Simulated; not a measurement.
All-electron atom: the einsteinium ion Es2+ in [Xe] 4f14 5d10 5f12 6s1 6p6 (not the ground configuration).

Calculated with a radial shooting solver on a logarithmic mesh with Libxc functionals: Dirac Kohn-Sham, PBE, spin-unpolarised, spherical densities, finite nucleus; open shells fill j = l - 1/2 first; Fermi nuclear charge, rms radius 5.85 fm (estimated from 0.836 A^(1/3) + 0.57 fm).

Energy parts (eV):
| part | energy |
|---|---|
| total | -924288.58 |
| kinetic | 1181158.69 |
| electron-nucleus | -2430461.41 |
| Hartree | 339973.30 |
| exchange-correlation | -14959.16 |

Orbitals (lengths in bohr, moments of r in powers of bohr; <r^-3> diverges for s and p1/2; r(max) is where P^2 peaks):
orbital  occ.  eigenvalue (eV)  <r^-3>   <1/r>    r(max)       <r^4>
1s1/2       2        -138601.4       -   140.5  0.007067   1.315e-07
2s1/2       2        -26645.94       -   36.18   0.04325  0.00001713
2p1/2       2        -25799.21       -   36.24   0.03013   9.522e-06
2p3/2       4        -20250.06   46290   24.82   0.04002  0.00002060
3s1/2       2        -6888.870       -   13.04    0.1226   0.0006080
3p1/2       2        -6493.048       -   12.97    0.1129   0.0005067
3p3/2       4        -5190.054   11860   9.941    0.1323   0.0008867
3d3/2       4        -4564.790    2127   9.845    0.1011   0.0005501
3d5/2       6        -4312.448    1562   9.284    0.1062   0.0006421
4s1/2       2        -1836.180       -   5.597    0.2720     0.01189
4p1/2       2        -1651.882       -   5.493    0.2671     0.01185
4p3/2       4        -1299.839    3260   4.456    0.3039     0.01947
4d3/2       4        -1007.968   557.5   4.282    0.2906     0.01956
4d5/2       6        -945.1051   397.4   4.084    0.3008     0.02230
4f5/2       6        -560.4860   102.5   3.843    0.2516     0.02106
4f7/2       8        -543.1425   94.93   3.769    0.2560     0.02242
5s1/2       2        -429.2484       -   2.534    0.5546      0.1966
5p1/2       2        -353.5046       -   2.424    0.5661      0.2277
5p3/2       4        -263.3847   828.8   2.026    0.6399      0.3801
5d3/2       4        -152.3885   120.8   1.805    0.6789      0.5958
5d5/2       6        -139.0617   84.36   1.726    0.7022      0.6936
5f5/2       6         -19.4736   11.01   1.185    0.8434       5.813
5f7/2       6         -17.7173   9.781   1.145    0.8618       7.083
6s1/2       1         -72.0504       -   1.048     1.169       4.911
6p1/2       2         -49.7647       -  0.9282     1.268       7.975
6p3/2       4         -36.0303   116.8  0.7567     1.486       16.17

The highest occupied level is 5f7/2 at -17.717 eV. Summed over all electrons, <r^2> = 53.72 bohr^2, which gives a Langevin (diamagnetic) susceptibility term of -42.5 x 10^-6 cm^3/mol.

Timing: the calculation behind this took 0.32 s of wall time on one thread (processor not recorded).
